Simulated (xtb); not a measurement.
xtb input:

```bash
xtb mol.xyz --gfn 2 --sp --chrg 1 --uhf 1
```
mol.xyz:
```
2

Ag    -0.00000000    -0.00000000    -0.65217153
Cl     0.00000000     0.00000000     1.80306248
```

### Question
What final total energy does it print?

### Answer
-7.92507 Eh (GFN2-xTB).
